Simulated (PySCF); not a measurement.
Si(F)(Cl)(Br)(NH2) (BrClFH2NSi), SMILES Cl[Si](Br)(F)N. Atoms are numbered in the order given.

```xyz
7

N      2.0418    -0.1744     0.4401
Si     0.3947     0.1879     0.5224
F     -0.2849    -0.0957     1.9617
Cl     0.1190     2.1774     0.1698
Br    -0.6978    -1.0551    -0.9123
H      2.3859    -1.1059     0.2399
H      2.7580     0.4707     0.7529
```

The structure is a stationary point at ωB97X-D3(BJ)/def2-SVP. The structure was generated by enumeration, and PubChem lists no compound with its InChIKey, so it may never have been made. One conformer was computed; it need not be the lowest.

Level of theory: PySCF with PBE/def2-TZVP.

ESP charges are fitted to the potential on shells at 1.4 to 2.0 van der Waals radii. Atomic charges (e):

```
atom  meta-Löwdin  ESP fit    IAO
----  -----------  -------  -----
N1          -0.72    -0.89  -0.85
Si2          1.17     0.33   1.29
F3     (withheld)    -0.15  -0.51
Cl4    (withheld)    -0.07  -0.29
Br5    (withheld)    -0.05  -0.23
H6           0.26     0.41   0.29
H7           0.26     0.42   0.29
```

Task: Complete the blanks. (Estimate from the structure and the level; the computed values follow.)

Result: 
- F3, meta-Löwdin: -0.48
- Cl4, meta-Löwdin: -0.26
- Br5, meta-Löwdin: -0.23

Task: Give the Mayer and Wiberg (Löwdin basis) orders of the bonds. (Estimate from the structure and the level; the computed values follow.)

Result: 
| bond | Mayer | Wiberg |
|---|---|---|
| N1–Si2 | 1.26 | 1.61 |
| Si2–F3 | 1.18 | 1.72 |
| Si2–Cl4 | 1.21 | 1.86 |
| Si2–Br5 | 1.19 | 1.81 |
| N1–H6 | 0.91 | 0.94 |
| N1–H7 | 0.91 | 0.94 |
